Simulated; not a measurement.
`C[S][GeH]([NH2])[F]` and `C[S][GeH]([F])[F]` differ in one atom or group.

PBE0-D4/def2-TZVP geometries, multiplicity 1. Each molecule was computed in one conformer, which needn't be the lowest.

Scalar relativity is left out up to krypton.

```json
{"property": "HOMO–LUMO gap (B3LYP/def2-TZVPP) / eV", "`C[S][GeH]([NH2])[F]`": "6.70"}
{"property": "size of the dipole moment (B3LYP/def2-TZVPP) / D", "`C[S][GeH]([NH2])[F]`": "2.43"}
{"property": "HOMO–LUMO gap (PBE0/def2-TZVPP) / eV", "`C[S][GeH]([NH2])[F]`": "7.25"}
{"property": "HOMO energy (PBE0/def2-TZVPP) / eV", "`C[S][GeH]([NH2])[F]`": "-7.17"}
{"property": "HOMO–LUMO gap (ωB97M-V/def2-TZVPP) / eV", "`C[S][GeH]([NH2])[F]`": "11.20"}
{"property": "LUMO energy (PBE/def2-TZVPP) / eV", "`C[S][GeH]([NH2])[F]`": "-0.87"}
```

(1) Give the same properties after the change, and the shifts. (Estimate.)

Answers

(1) The calculation gave: 
```
                                        property  `C[S][GeH]([F])[F]`  shift
           HOMO–LUMO gap (B3LYP/def2-TZVPP) / eV                 6.57  -0.13
size of the dipole moment (B3LYP/def2-TZVPP) / D                 3.44   1.01
            HOMO–LUMO gap (PBE0/def2-TZVPP) / eV                 7.09  -0.16
              HOMO energy (PBE0/def2-TZVPP) / eV                -7.65  -0.48
         HOMO–LUMO gap (ωB97M-V/def2-TZVPP) / eV                11.20   0.00
               LUMO energy (PBE/def2-TZVPP) / eV                -1.48  -0.61
```

With PBE0 the HOMO falls by 0.48 eV and the LUMO falls by 0.64 eV, so the gap narrows by about 0.16 eV. PBE moves the HOMO by -0.45 eV and ωB97M-V by -0.48 eV. Dipoles are sizes alone; their direction can turn.

B3LYP here is the variant with VWN-RPA as its local correlation; programs differ in this.

Positive LUMOs are unbound, so they and the gaps depend on the basis.

Wall times of runs on species here (9 to 11 atoms): PBE0-D4/def2-TZVPP single point (2 runs), 2.7 to 7.5 s each on 2 to 4 threads; B97M-V/def2-TZVPP single point, 7.5 s on 4 threads; wB97M-V/def2-TZVPP single point (2 runs), 8 to 22 s each on 2 to 4 threads; PBE0-D4/def2-TZVP relaxation (2 runs), 27 to 41 s each on 2 to 4 threads, plus one NVIDIA H100 GPU for one of the runs; PBE0-D4/def2-TZVP vibrational analysis, 1.9 min on 4 threads. The processor was AMD EPYC 7R13 (where recorded). Some hosts and some GPUs were shared, so the times are rough. The program was a development build.
